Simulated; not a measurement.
The numbers below are computed, except where a source is named.
Es LXIII, 37 electrons, occupied as [Kr] 4d1. Code: a radial shooting solver on a logarithmic mesh with Libxc functionals. Model: Dirac Kohn-Sham, exchange-only PBE, spin-unpolarised, spherical densities, finite nucleus; open shells fill j = l - 1/2 first; Fermi nuclear charge, rms radius 5.85 fm (estimated from 0.836 A^(1/3) + 0.57 fm). Some entries of the table are withheld. Estimate them.

orbital,occ.,eigenvalue (hartree),<r> (bohr)
1s1/2,2,(1),0.01220
2s1/2,2,-1115.010,(2)
2p1/2,2,-1084.186,0.04021
2p3/2,4,-879.9215,0.05140
3s1/2,2,-383.6575,0.1298
3p1/2,2,-369.7613,0.1212
3p3/2,4,-320.2143,0.1401
3d3/2,4,-299.0354,0.1201
3d5/2,6,-289.3128,0.1255
4s1/2,2,-182.4915,0.2605
4p1/2,2,(3),0.2550
4p3/2,4,(4),0.2825
4d3/2,1,(5),0.2687
4d5/2,0,(6),0.2759

Answer. 
(1) 1s1/2 eigenvalue (hartree): -5229.837
(2) 2s1/2 <r> (bohr): 0.05027
(3) 4p1/2 eigenvalue (hartree): -176.2228
(4) 4p3/2 eigenvalue (hartree): -159.3885
(5) 4d3/2 eigenvalue (hartree): -150.0365
(6) 4d5/2 eigenvalue (hartree): -146.6862

The calculation behind this took 0.1 s on one thread (processor not recorded).
